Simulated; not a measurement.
Consider the ligand exchange at a Ge–S bond: `C[S][GeH2][Cl]` + NH₃ → `[NH2][GeH2][Cl]` + CH₃SH.

Calculated with an electronic-structure code (gas phase, PBE0-D4/def2-TZVP geometries, no zero-point term in ΔE). CBS: MP2 limit from def2 TZ/QZ plus the TZ coupled-cluster correction, frozen cores. This one scheme is used for every species. Functionals use def2-TZVPP. For Ge outer-core shells are correlated without core-valence functions, which leaves a few kJ/mol of doubt a bond. Scalar relativity is left out up to krypton. One conformer a species, not always the lowest.

`C[S][GeH2][Cl]`:

Z-matrix (Å, degrees):
```
C
S 1 1.815
H 1 1.089 2 110.8
H 1 1.090 2 111.3 3 123.0
H 1 1.090 2 106.4 3 -118.4
Ge 2 2.193 1 99.2 3 -61.2
Cl 6 2.164 2 109.8 1 62.6
H 6 1.531 2 108.5 1 -179.6
H 6 1.535 2 111.4 1 -53.1
```

NH₃:

Z-matrix (Å, degrees):
```
N
H 1 1.013
H 1 1.013 2 107.1
H 1 1.013 2 107.1 3 -114.5
```

`[NH2][GeH2][Cl]`:

```xyz
7

N    -0.175    0.827   -0.846
Ge    0.247   -0.193    0.598
Cl   -0.482   -2.236    0.430
H    -1.165    0.974   -0.991
H     0.245    0.531   -1.716
H    -0.441    0.396    1.831
H     1.770   -0.299    0.694
```

CH₃SH:

```xyz
6

C    -0.405    0.277    0.017
S     1.088   -0.398   -0.742
H    -1.128   -0.506    0.243
H    -0.843    0.950   -0.721
H    -0.174    0.850    0.914
H     1.462   -1.171    0.289
```

```json
{"level": "B2PLYP", "ΔE (eV)": "0.34"}
{"level": "CCSD(T)/def2-SVP", "ΔE (eV)": "0.29"}
```

What does CCSD(T)/CBS give? (Estimate.)

Computed: +0.40 eV. The listed levels differ from it by -0.06, -0.11 eV.

Largest T1 diagnostic among the species: 0.010.

At CCSD(T), def2-SVP lies −0.11 eV from the extrapolated value and def2-TZVPP −0.04 eV. In def2-TZVPP, CCSD(T) changes the Hartree–Fock value by +0.11 eV (the triples alone add +0.03 eV) and MP2 changes it by +0.14 eV. Leaving LDA and LC-ωPBE aside and taking each functional with its dispersion term where it has one, the values, not all of them listed here, spread over 0.13 eV, from CAM-B3LYP-D4 to revPBE-D4.

CCSD(T)/CBS has its own doubt, a few kJ/mol and more with outer-core shells, so smaller differences from it don't rank the levels.

Wall-clock times of runs on species here (4 to 9 atoms): LC-wPBE/def2-TZVPP single point (2 runs), 0.4 to 0.75 s each; PBE0-D4/def2-TZVPP single point (4 runs), 0.35 to 3.7 s each; CCSD(T)/def2-SVP single point (4 runs), 0.2 to 5.5 s each; CAM-B3LYP-D4/def2-TZVPP single point (4 runs), 0.45 to 4 s each; PBE0-D4/def2-TZVP relaxation (4 runs), 2.4 to 25 s each; PBE0-D4/def2-TZVP vibrational analysis (4 runs), 7.5 s to 2.1 min each. They ran on 2 to 4 threads of AMD EPYC 7R13 or Intel Xeon 6975P-C (where recorded). Some hosts were shared, and the program was a development build.
